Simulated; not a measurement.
# Abstraction of Cl: C4H9Cl + GeH(GeH3)Cl → C4H9 + GeH(GeH3)Cl2

Species: C4H9Cl (2-chlorobutane) `CCC(C)Cl`, singlet; GeH(GeH3)Cl, doublet; C4H9 (2-butyl radical) `C[CH]CC`, doublet; GeH(GeH3)Cl2, singlet. A radical takes Cl: the energy is the difference in strength between the C–Cl bond broken and the Ge–Cl bond made.

Shapes, held fixed at every level: PBE0-D4/def2-TZVP. Flexible molecules stand in one conformer, not always the lowest. Programs: an electronic-structure code. The zero-point and thermal change to 298 K, harmonic and unscaled (PBE0-D4/def2-TZVP), is -7.1 kJ/mol.

```
                level                    kind  ΔH(298 K) (kJ/mol)  less CCSD(T)/def2-TZVPP core time (sum over the molecules)
         MP2/def2-SVP     perturbation theory               -36.4                     +7.6                                  –
          HF/def2-SVP            Hartree–Fock               -81.1                    -37.1                                  –
  B3LYP-D4/def2-TZVPP           global hybrid               -45.4                     -1.4                               96 s
r2SCAN0-D4/def2-TZVPP           global hybrid               -55.9                    -11.9                            2.1 min
   wB97M-V/def2-TZVPP  range-separated hybrid               -38.4                     +5.6                            3.8 min
    B2PLYP/def2-TZVPP           double hybrid               -46.7                     -2.7                            1.8 min
     CCSD(T)/def2-SVP   coupled cluster or CI               -39.3                     +4.7                            3.2 min
   CCSD(T)/def2-TZVPP   coupled cluster or CI               -44.0                      0.0                              2.4 h
```

The highest level, CCSD(T)/def2-TZVPP, gives ΔH(298 K) = -44.0 kJ/mol; the levels span -81.1 to -36.4. The column of differences is taken from that level and isn't an error. No measured value is set beside it here. Open shells run unrestricted. Relativity is left out for Ge. Outer-core shells of Ge are correlated in most correlated rows, in sets that cover them unevenly. Core time is wall time times threads, on shared x86 and Arm servers, and rough.

Timing: 28 timed runs behind this (inputs of 7 to 14 atoms) needed 4.5 s to 24 min of wall time each (median 9.3 s), on 4 threads of various Arm Neoverse and Intel Xeon processors. For example: B3LYP-D4/def2-TZVPP single point (4 runs), 4.5 to 6.5 s each; r2SCAN0-D4/def2-TZVPP single point (4 runs), 4.6 to 9.5 s each; CCSD(T)/def2-SVP single point (4 runs), 6.5 to 17 s each; wB97M-V/def2-TZVPP single point (4 runs), 9 to 19 s each; PBE0-D4/def2-TZVP vibrational analysis (4 runs), 1.8 to 3.1 min each; CCSD(T)/def2-TZVPP single point (4 runs), 1.8 to 24 min each. This isn't a like-for-like benchmark. The hosts were shared, and the program was a development build.
